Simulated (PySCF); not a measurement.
Acid–base and redox partners of c1ccsc1. All species are isolated molecules in the gas phase. One relaxed conformer stands for each flexible species; it need not be the lowest. Strings in code marks are SMILES.

The electron reorganisation energy (four-point) from two functionals at the same geometries (B3LYP-D3(BJ)/def2-TZVP), both in PySCF: PBE-D3(BJ)/def2-TZVP and TPSSh-D3(BJ)/def2-TZVP. 

```csv
species,PBE-D3(BJ)/def2-TZVP (eV)
proton added at C1 (`C1=CS[CH+]C1` (not the most basic site)),0.267
proton added at C3 (`C1=CSC[CH+]1`),0.210
proton added at S4 (`c1cc[sH+]c1` (not the most basic site)),0.867
```

Q: What does TPSSh-D3(BJ)/def2-TZVP give for each?

A: 
- proton added at C1 (`C1=CS[CH+]C1` (not the most basic site)): 0.299
- proton added at C3 (`C1=CSC[CH+]1`): 0.227
- proton added at S4 (`c1cc[sH+]c1` (not the most basic site)): 0.914
Over these rows, drawn at random from the members with no instability flagged (it was tested for open shells, ions and some series alone), PBE minus TPSSh-D3(BJ): mean -0.032 eV, from -0.047 eV to -0.017 eV.
